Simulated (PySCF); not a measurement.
Finite-field polarisability of Kr (krypton, neutral)

[Kr], closed-shell 1S. Computed with PySCF 2.14 in dyall-av3z, with scalar relativity by spin-free X2C-1e. Frozen: [Ar] 3d10. Energy changes in a uniform field (μhartree):

| axis | F (au) | HF | MP2 | CCSD | CCSD(T) |
| --- | --- | --- | --- | --- | --- |
| x | 0.0035 | -99.428 | -102.492 | -102.342 | -102.932 |
| x | 0.007 | -397.804 | -410.078 | -409.474 | -411.835 |

Derive α along x at CCSD(T) from the two fields.

With ΔE = −αF²/2 − γF⁴/24, α = −(16 ΔE(F) − ΔE(2F))/(6F²) = 16.80 bohr³.

And the mean polarisability at each level?

HF 16.23, MP2 16.73, CCSD 16.71, CCSD(T) 16.80 bohr³. Reference: 16.78 ± 0.02 bohr³ (recommended; Schwerdtfeger and Nagle, table of static dipole polarizabilities (2023 update)).
